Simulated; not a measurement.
The gradient vanishes at this geometry of PbH3.

```xyz
4

Pb     0.0000     0.0000     0.0000
H      1.7416     0.0000     0.0000
H     -0.8708     1.5083     0.0000
H     -0.8708    -1.5083     0.0000
```
Charge 0, spin multiplicity 2.

Question: Minimum or saddle, according to PBE/def2-TZVP with def2 ECPs, unrestricted?

Answer: First-order saddle, 836i cm⁻¹. Vibrational wavenumbers (cm⁻¹): 836i, 539, 539, 1818, 1875, 1875. The lowest imaginary mode moves mainly H2, H3, H4. Stepping along it and relaxing lowers the energy by 0.45 eV: the bonds are kept, in a shape that is pyramidal, angles summing to 325° (that point against this one: H–Pb 1.81 against 1.74 Å; sorted bond angles differing by up to 12°), and the point group is then C3v (minimum). At the final point <S²> = 0.75. Spin–orbit coupling is left out, which matters for heavy atoms.
